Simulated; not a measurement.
The argon ion Ar+, configuration [Ne] 3s2 3p5. Method: scalar-relativistic Kohn-Sham, exchange-only B88, spin-unpolarised, spherical densities, finite nucleus; Fermi nuclear charge, rms radius 3.4274 fm; computed with a radial shooting solver on a logarithmic mesh with Libxc functionals.

Unscreened Slater integrals over Kohn-Sham orbitals (eV).

F0(3p,3p): 15.804
F2(3p,3p): 7.8834
F0(3p,3s): 16.768
G1(3p,3s): 11.050
F0(3p,2p): 21.691
F2(3p,2p): 3.7234
G0(3p,2p): 1.4677
G2(3p,2p): 1.4808
F0(3p,2s): 21.411
G1(3p,2s): 1.1231
F0(3s,3s): 17.918
F0(3s,2p): 23.913
G1(3s,2p): 1.8032
F0(3s,2s): 23.666
G0(3s,2s): 1.4444
F0(2p,2p): 66.232
F2(2p,2p): 30.801
F0(2p,2s): 62.185
G1(2p,2s): 36.612
F0(2s,2s): 59.517

Derived for the open shells (J is the average intra-shell exchange parameter used in DFT+U). 3p: J = F2/5 = 1.577 eV.

Timing: the calculation behind this took 0.08 s on one thread (processor not recorded).
